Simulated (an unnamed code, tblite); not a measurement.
Cost and result up the ladder for Cu(CNMe)(NH2) (C2H5CuN2) (10 atoms). Charge 0, multiplicity 1. Geometry: r2SCAN-D4/def2-SVP.

```xyz
10

Cu   -1.1129   -1.2611   -0.1524
C     0.0879    0.0475   -0.0610
N     0.8725    0.9236    0.0303
C     1.8121    1.9642    0.1182
H     1.3334    2.8825    0.4937
H     2.2496    2.1738   -0.8712
H     2.6231    1.6850    0.8088
N    -2.3142   -2.5934   -0.2770
H    -2.2449   -3.4228    0.3102
H    -3.3066   -2.3992   -0.3996
```

The unnamed code on 4 threads of AMD EPYC 7R43 on a shared host. Times are rough, summed over both states, and most runs start from the orbitals of an earlier one. PBE0-D4/def2-TZVP serves as the yardstick here, not as an exact answer. The other state is a doublet.

The xTB rows come from tblite.

Raw xTB energies of ions are shifted by several eV.

```csv
level,functions,vertical IE (eV),difference from PBE0-D4/def2-TZVP (eV)
GFN1-xTB,35,12.38,5.39
PBE-D4/def2-TZVP,199,7.17,0.17
PBE0-D4/def2-TZVP,199,7.00,0.00
r2SCAN-D4/def2-TZVP,199,7.04,0.04
```

Task: Estimate how long each takes.

Result: PBE-D4/def2-TZVP 6.4 s; PBE0-D4/def2-TZVP 12 s; r2SCAN-D4/def2-TZVP 13 s. On shared hardware such times vary by a factor of up to 3.
